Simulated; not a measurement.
Rf+, configuration [Rn] 5f14 6d1 7s2.

All-electron calculation, scalar-relativistic Kohn-Sham, PBEsol, spin-polarised, spherical densities, finite nucleus; open shells are filled with parallel spins first (spin-orbit coupling, left out, can overturn this in heavy ions); Fermi nuclear charge, rms radius 5.95 fm (estimated from 0.836 A^(1/3) + 0.57 fm); hard spherical wall at 12 bohr. Program: a radial shooting solver on a logarithmic mesh with Libxc functionals.

Energy parts (Ry):
total: -76903.9373
kinetic: 96169.3553
electron-nucleus: -199905.1936
Hartree: 27999.3724
exchange-correlation: -1167.4715

Orbitals (lengths in bohr, moments of r in powers of bohr; r(max) is where P^2 peaks):
orbital  occ.  eigenvalue (Ry)    r(max)      <r^2>   <1/r>      <r>
1s down     1        -11583.75  0.006355  0.0001812   156.2  0.01124
1s up       1        -11583.75  0.006355  0.0001812   156.2  0.01124
2s up       1        -2276.859   0.03948   0.002661   36.91  0.04713
2s down     1        -2276.857   0.03948   0.002661   36.91  0.04713
2p up       3        -1794.641   0.03521   0.002577   28.35  0.04577
2p down     3        -1794.640   0.03521   0.002577   28.35  0.04577
3s up       1        -597.0963    0.1130    0.01714   13.39   0.1222
3s down     1        -597.0962    0.1130    0.01714   13.39   0.1222
3p up       3        -466.7808    0.1191    0.01950   11.04   0.1295
3p down     3        -466.7806    0.1191    0.01950   11.04   0.1295
3d up       5        -374.6636   0.09804    0.01646   10.07   0.1187
3d down     5        -374.6630   0.09804    0.01646   10.07   0.1187
4s up       1        -163.1282    0.2503    0.07721   5.874   0.2616
4s down     1        -163.1274    0.2503    0.07721   5.874   0.2616
4p up       3        -120.7964    0.2740    0.09391   4.962   0.2876
4p down     3        -120.7957    0.2740    0.09391   4.962   0.2876
4d up       5        -85.69443    0.2764     0.1013   4.466   0.2970
4d down     5        -85.69356    0.2764     0.1013   4.466   0.2970
4f up       7        -51.11789    0.2349    0.09407   4.123   0.2851
4f down     7        -51.11713    0.2349    0.09407   4.123   0.2851
5s up       1        -39.10530    0.5050     0.3083   2.746   0.5252
5s down     1        -39.10356    0.5050     0.3083   2.746   0.5252
5p up       3        -25.33987    0.5694     0.4037   2.304   0.5997
5p down     3        -25.33852    0.5694     0.4037   2.304   0.5997
5d up       5        -13.07044    0.6318     0.5376   1.943   0.6882
5d down     5        -13.06912    0.6318     0.5374   1.943   0.6881
6s up       1         -6.30323     1.046      1.455   1.172    1.141
6s down     1         -6.29017     1.045      1.450   1.174    1.139
6p up       3         -3.08602     1.282      2.385  0.8903    1.455
6p down     3         -3.05745     1.279      2.369  0.8937    1.450
5f up       7         -1.90850    0.7418      1.068   1.406   0.9414
5f down     7         -1.90097    0.7416      1.060   1.409   0.9384
7s up       1         -0.93947     2.640      10.11  0.4165    3.004
7s down     1         -0.89699     2.654      10.35  0.4119    3.036
6d up       1         -0.71504     1.882      6.936  0.5249    2.431
6d down     0         -0.67052     1.873      7.084  0.5230    2.451
7p up       0         -0.47510     3.650      19.78  0.2949    4.197
7p down     0         -0.45010     3.706      20.57  0.2880    4.281
7d up       0         -0.12900     6.456      46.59  0.1940    6.514
7d down     0         -0.11915     6.543      47.39  0.1929    6.571
6f up       0         -0.02235     6.676      48.59  0.1660    6.711
6f down     0         -0.01305     6.797      49.85  0.1626    6.809

The highest occupied level is 6d up at -9.729 eV. The density falls to 0.001 e/bohr^3 at r = 4.55 bohr. The pressure on the wall is 0.0000597 GPa. The electron density at the nucleus is 1.948e+07 e/bohr^3 (large components only). Spin moment in Bohr magnetons: 1.

The calculation behind this took 0.3 s on one thread (processor not recorded).
